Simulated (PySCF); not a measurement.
Some computed properties have been withheld. Give your best values.

Compound: C4H9O3 (doublet state).
SMILES: `C(C[C](O)O)OC`

```tsv
property	level	value
point group	PBE0-D3(BJ)/def2-SVP	C1
rotational constants A, B, C	PBE0-D3(BJ)/def2-SVP	?
dipole moment	PBE0-D3(BJ)/def2-SVP	2.65 D
isotropic g value	unrestricted B3LYP/IGLO-III on C O, pcH-1 on H, mean-field spin–orbit	?
spin squared ⟨S²⟩	unrestricted B3LYP/IGLO-III on C O, pcH-1 on H	0.753
largest isotropic hyperfine couplings (means over sets of like nuclei)	unrestricted B3LYP/IGLO-III on C O, pcH-1 on H	?
```

Electronic properties: PySCF, gas phase, density fitting. One conformer (not necessarily the lowest) at the PBE0-D3(BJ)/def2-SVP geometry, without solvent or vibrations. Couplings of like nuclei are plain means over topologically equivalent atoms, as if these changed places fast (by rotation of a methyl-like group, say); in this geometry the members of some sets differ.

(1) Give the isotropic g value.

(2) What are the largest isotropic hyperfine couplings (means over sets of like nuclei)?

(3) What are the rotational constants A, B, C?

Results:

(1) 2.00307.

(2) 13C +284.5, 1H +40.5 (×2), 13C +40.3, 17O -25.1 (×2), 13C +18.7 MHz.

(3) 6.230, 1.457, 1.236 GHz.

⟨S²⟩ is 0.003 above the pure-spin value S(S + 1) = 0.75. With B = h/(8π²I), that is 505.379 GHz u Å² over I, the principal moments of inertia are 81.1, 346.9 and 408.9 u Å² (most abundant isotopes); the inertial defect Ic − Ia − Ib is -19.1 u Å² (zero for a rigid planar frame, negative otherwise). A dipole of 2.65 D is allowed in C1, and pure rotational transitions are dipole-allowed. At 9.50 GHz, hν = g·μB·B₀ (B₀ the magnetic field) puts the centre of the isotropic spectrum, to first order, at 338.9 mT.

Of two timed runs behind this (inputs of 16 atoms), the shorter needed 82 s of wall time and the longer 1.7 min, on one thread (processor not recorded). Among them: PBE0-D3(BJ)/def2-SVP geometry optimisation, 1.7 min.
